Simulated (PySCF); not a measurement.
C3H11Si3, charge +1, singlet, geometry from GFN2-xTB (a state made from the parent by changing its charge); WB97X/STO-3G run with PySCF.

PySCF was given this input:
```python
from pyscf import gto, scf, dft

mol = gto.Mole()
mol.atom = '''
    C     1.62216522   -0.45922490   -0.84338670
    Si    0.38337537   -1.73916323   -0.31350314
    C    -1.39476091   -1.20510418   -0.39493616
    Si   -1.70957620    0.42269355    0.65805185
    C    -0.40501302    1.68179612    0.07252196
    Si    1.43455159    1.20002109    0.19069345
    H     1.48411146   -0.19569501   -1.89219992
    H     2.65054294   -0.80756342   -0.74599574
    H     0.78599762   -2.98280475    0.32664587
    H    -1.68606132   -0.97946169   -1.42097005
    H    -2.07939048   -1.97695212   -0.04291549
    H    -1.48520936    0.03871938    2.05370406
    H    -3.08123531    0.84201252    0.38307377
    H    -0.62797222    1.96414769   -0.95780627
    H    -0.54359001    2.59192526    0.65401293
    H     1.80297095    0.85166124    1.56493299
    H     2.32857740    2.17948881   -0.42106704
'''
mol.basis = 'sto-3g'
mol.charge = 1
mol.verbose = 4
mol.build()

mf = dft.RKS(mol)
mf.xc = 'wb97x'
mf.kernel()
```

It wrote (shortened):

```
PySCF version 2.14.0

[INPUT] verbose = 4
[INPUT] num. atoms = 17
[INPUT] num. electrons = 70
[INPUT] charge = 1
[INPUT] spin (= nelec alpha-beta = 2S) = 0
[INPUT] symmetry False subgroup None
[INPUT] Mole.unit = angstrom
[INPUT] Symbol           X                Y                Z      unit          X                Y                Z       unit  Magmom
[INPUT]  1 C      1.622165220000  -0.459224900000  -0.843386700000 AA    3.065447994595  -0.867809290581  -1.593769880101 Bohr   0.0
[INPUT]  2 Si     0.383375370000  -1.739163230000  -0.313503140000 AA    0.724474452204  -3.286542190614  -0.592435073791 Bohr   0.0
[INPUT]  3 C     -1.394760910000  -1.205104180000  -0.394936160000 AA   -2.635716129149  -2.277316851769  -0.746321179087 Bohr   0.0
[INPUT]  4 Si    -1.709576200000   0.422693550000   0.658051850000 AA   -3.230630807075   0.798775044120   1.243537772263 Bohr   0.0
[INPUT]  5 C     -0.405013020000   1.681796120000   0.072521960000 AA   -0.765363684683   3.178134064156   0.137046642417 Bohr   0.0
[INPUT]  6 Si     1.434551590000   1.200021090000   0.190693450000 AA    2.710909616659   2.267711203802   0.360358394248 Bohr   0.0
[INPUT]  7 H      1.484111460000  -0.195695010000  -1.892199920000 AA    2.804564197728  -0.369809972844  -3.575739621724 Bohr   0.0
[INPUT]  8 H      2.650542940000  -0.807563420000  -0.745995740000 AA    5.008800237999  -1.526073692017  -1.409727638692 Bohr   0.0
[INPUT]  9 H      0.785997620000  -2.982804750000   0.326645870000 AA    1.485320236360  -5.636684060552   0.617271234020 Bohr   0.0
[INPUT] 10 H     -1.686061320000  -0.979461690000  -1.420970050000 AA   -3.186194124023  -1.850914343604  -2.685244225710 Bohr   0.0
[INPUT] 11 H     -2.079390480000  -1.976952120000  -0.042915490000 AA   -3.929478513228  -3.735898068178  -0.081098522602 Bohr   0.0
[INPUT] 12 H     -1.485209360000   0.038719380000   2.053704060000 AA   -2.806638928041   0.073169023913   3.880938214307 Bohr   0.0
[INPUT] 13 H     -3.081235310000   0.842012520000   0.383073770000 AA   -5.822690861239   1.591173056255   0.723904510805 Bohr   0.0
[INPUT] 14 H     -0.627972220000   1.964147690000  -0.957806270000 AA   -1.186695509635   3.711701202297  -1.809991530691 Bohr   0.0
[INPUT] 15 H     -0.543590010000   2.591925260000   0.654012930000 AA   -1.027236242950   4.898028876742   1.235905319624 Bohr   0.0
[INPUT] 16 H      1.802970950000   0.851661240000   1.564932990000 AA    3.407121306047   1.609406494507   2.957294754397 Bohr   0.0
[INPUT] 17 H      2.328577400000   2.179488810000  -0.421067040000 AA    4.400373545852   4.118636942454  -0.795701385681 Bohr   0.0

nuclear repulsion = 432.201556883502
number of shells = 35
number of NR pGTOs = 159
number of NR cGTOs = 53
basis = sto-3g
ecp = {}

******** <class 'pyscf.dft.rks.RKS'> ********
method = RKS
initial guess = minao
damping factor = 0
level_shift factor = 0
DIIS = <class 'pyscf.scf.diis.CDIIS'>
diis_start_cycle = 1
diis_space = 8
diis_damp = 0
SCF conv_tol = 1e-09
SCF conv_tol_grad = None
SCF max_cycles = 50
direct_scf = True
direct_scf_tol = 1e-13
XC library pyscf.dft.libxc version 7.1.2
    S. Lehtola, C. Steigemann, M. J. T. Oliveira, and M. A. L. Marques,  SoftwareX 7, 1–5 (2018)
XC functionals = wb97x
    J.-D. Chai and M. Head-Gordon,  J. Chem. Phys. 128, 084106 (2008)
radial grids:
    Treutler-Ahlrichs [JCP 102, 346 (1995); DOI:10.1063/1.469408] (M4) radial grids

becke partition: Becke, JCP 88, 2547 (1988); DOI:10.1063/1.454033
pruning grids: <function nwchem_prune>
grids dens level: 3
symmetrized grids: False
atomic radii adjust function: <function treutler_atomic_radii_adjust>
small_rho_cutoff = 0
Set gradient conv threshold to 3.16228e-05
Initial guess from minao.
tot grids = 207784
init E= -977.803760960335
  HOMO = -0.340821932931228  LUMO = -0.0388812082156912  gap/eV = 8.21623
cycle= 1 E= -977.726578339714  delta_E= 0.0772  |g|= 0.333  |ddm|= 4.74
  HOMO = -0.472277036724957  LUMO = -0.169210744317437  gap/eV = 8.24685
cycle= 2 E= -977.766723189718  delta_E= -0.0401  |g|= 0.167  |ddm|= 0.799
  HOMO = -0.49892655550046  LUMO = -0.133566345929497  gap/eV = 9.94196
cycle= 3 E= -977.775371656053  delta_E= -0.00865  |g|= 0.0257  |ddm|= 0.246
  HOMO = -0.495773700935956  LUMO = -0.121570899346028  gap/eV = 10.18258
cycle= 4 E= -977.775681352582  delta_E= -0.00031  |g|= 0.00611  |ddm|= 0.0538
  HOMO = -0.49706108983402  LUMO = -0.123467166013966  gap/eV = 10.16601
cycle= 5 E= -977.775701736827  delta_E= -2.04e-05  |g|= 0.000833  |ddm|= 0.0137
  HOMO = -0.497012736019121  LUMO = -0.123678190076059  gap/eV = 10.15895
cycle= 6 E= -977.775702428337  delta_E= -6.92e-07  |g|= 0.000349  |ddm|= 0.00252
  HOMO = -0.496932569345331  LUMO = -0.123685840166124  gap/eV = 10.15656
cycle= 7 E= -977.775702513388  delta_E= -8.51e-08  |g|= 0.000135  |ddm|= 0.000797
  HOMO = -0.496942377939648  LUMO = -0.123682685414806  gap/eV = 10.15691
cycle= 8 E= -977.775702530355  delta_E= -1.7e-08  |g|= 1.17e-05  |ddm|= 0.000475
  HOMO = -0.496944388959214  LUMO = -0.123681563783066  gap/eV = 10.15700
cycle= 9 E= -977.775702530544  delta_E= -1.88e-10  |g|= 2.4e-06  |ddm|= 4.84e-05
  HOMO = -0.496943755719758  LUMO = -0.123682339209772  gap/eV = 10.15696
Extra cycle  E= -977.775702530552  delta_E= -8.41e-12  |g|= 8.45e-07  |ddm|= 6.41e-06
converged SCF energy = -977.775702530552
```
